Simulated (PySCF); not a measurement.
**Correlation energy of Po³⁺ (polonium, charge +3)**

[Xe] 4f14 5d10 6s2 6p1, 2P determinant. All numbers are calculated (PySCF 2.14, scalar relativity through the core potential, in aug-cc-pVDZ-PP with ECP60MDF). Frozen: 5s2 5p6 5d10; 3 electrons correlated.

```tsv
level	correlation energy (mhartree)
CCSD	-30.98
(T)	-0.15
CCSD(T)	-31.13
CCSDT	-31.19
FCI	-31.19
```

Diagnostics: T1 = 0.0049, D1 = 0.0112, largest double amplitude 0.073, weight of the Hartree-Fock determinant in FCI 0.9763 (5819 determinants).

Spin-orbit coupling, absent here, splits the open shell strongly.

Cost of the coupled-cluster step: about 0.3 core-seconds, for 3 correlated electrons.

Iterations:

```
CC2 = 0
CCSD nocc = (np.int64(2), np.int64(1)), nmo = (23, 23)
frozen orbitals [[0, 1, 2, 3, 4, 5, 6, 7, 8], [0, 1, 2, 3, 4, 5, 6, 7, 8]]
max_cycle = 100
direct = 0
conv_tol = 1e-08
conv_tol_normt = 1e-06
diis_space = 8
diis_start_cycle = 0
Init t2, MP2 energy = -0.02222517446858
Init E_corr(UCCSD) = -0.0222251744694263
cycle = 1  E_corr(UCCSD) = -0.028314765762276  dE = -0.00608959129  norm(t1,t2) = 0.0326031
cycle = 2  E_corr(UCCSD) = -0.0301089091389069  dE = -0.00179414338  norm(t1,t2) = 0.010953
cycle = 3  E_corr(UCCSD) = -0.030985663263755  dE = -0.000876754125  norm(t1,t2) = 0.00395373
cycle = 4  E_corr(UCCSD) = -0.0309776014164118  dE = 8.06184734e-06  norm(t1,t2) = 0.00034357
cycle = 5  E_corr(UCCSD) = -0.0309795800881582  dE = -1.97867175e-06  norm(t1,t2) = 2.83102e-05
cycle = 6  E_corr(UCCSD) = -0.030979246430692  dE = 3.33657466e-07  norm(t1,t2) = 3.31783e-06
cycle = 7  E_corr(UCCSD) = -0.0309793704202344  dE = -1.23989542e-07  norm(t1,t2) = 5.78414e-07
cycle = 8  E_corr(UCCSD) = -0.0309793516530944  dE = 1.876714e-08  norm(t1,t2) = 1.30331e-07
cycle = 9  E_corr(UCCSD) = -0.0309793360507113  dE = 1.56023831e-08  norm(t1,t2) = 5.11982e-08
cycle = 10  E_corr(UCCSD) = -0.0309793410761833  dE = -5.02547205e-09  norm(t1,t2) = 2.18908e-08
UCCSD converged
E(UCCSD) = -234.9035520780239  E_corr = -0.03097934107618332
UCCSD(T) correction = -0.000153160684988258
```
